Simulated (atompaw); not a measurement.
# Plane-wave convergence, PAW (atompaw) potential for lawrencium

```
Element                 : Lr (Z = 103)
Generator               : atompaw 4.2.0.5
Type                    : PAW
Functional              : PBEsol
Relativity              : scalar-relativistic
Frozen core             : [Xe] 4f14 5d10
Valence charge          : 25
Reference configuration : 5f14 6s2 6p6 6d0 7s2 7p1
Partial waves           : 6s (bound): rc 1.95 bohr; 7s (bound): rc 3.00 bohr; 6p (bound): rc 1.75 bohr; 7p (bound): rc 3.00 bohr; 6d (bound, empty): rc 3.00 bohr; 6d channel at 3.05 Ry: rc 3.00 bohr; 5f (bound): rc 1.20 bohr; 5f channel at -0.4 Ry: rc 1.20 bohr
Local potential         : bessel scheme, radius 2.35 bohr
Core correction         : smooth core density matched at 2.55 bohr
Augmentation charge     : sinc compensation charge, radius 2.75 bohr; PAW radius 3.00 bohr; waves and projectors: custom polynom vanderbiltortho
```

The pseudo-atom Hamiltonian at the reference potential is diagonalised in spherical Bessel functions j_l(qr) that vanish at 20 bohr, with q² up to the cutoff. All-electron valence levels (Ry): 6s -5.4235, 7s -0.4857, 6p -2.3832, 7p -0.1394, 6d -0.2202, 5f -1.0541.

How do the lowest levels (Ry) of each channel move with the cutoff, and are there ghosts?

```csv
cutoff (Ry),s #1,s #2,s #3,p #1,p #2,d #1,f #1,f #2,Σ f·Δε (mRy)
8,-5.3016,-0.4856,-0.0336,-1.9240,-0.1393,-0.2174,0.0822,0.1927,18907.3
18,-5.4223,-0.4857,-0.0336,-2.3820,-0.1394,-0.2201,0.0821,0.1922,15917.1
35,-5.4235,-0.4857,-0.0336,-2.3832,-0.1394,-0.2202,0.0817,0.1841,15902.5
55,-5.4235,-0.4857,-0.0336,-2.3832,-0.1394,-0.2202,-0.7979,0.0823,3587.1
90,-5.4235,-0.4857,-0.0336,-2.3832,-0.1394,-0.2202,-1.0442,0.0823,138.5
140,-5.4235,-0.4857,-0.0336,-2.3832,-0.1394,-0.2202,-1.0531,0.0823,14.4
230,-5.4235,-0.4857,-0.0336,-2.3832,-0.1394,-0.2202,-1.0540,0.0823,1.3
400,-5.4235,-0.4857,-0.0336,-2.3832,-0.1394,-0.2202,-1.0541,0.0823,0.0
```

Result: no extra level below or beside the all-electron valence levels (s, p, d, f tested); 10 mRy is reached at 160 Ry and 1 mRy at 300 Ry.

Run time: the atompaw run behind this took 10 s (wall time) on one thread (processor not recorded).
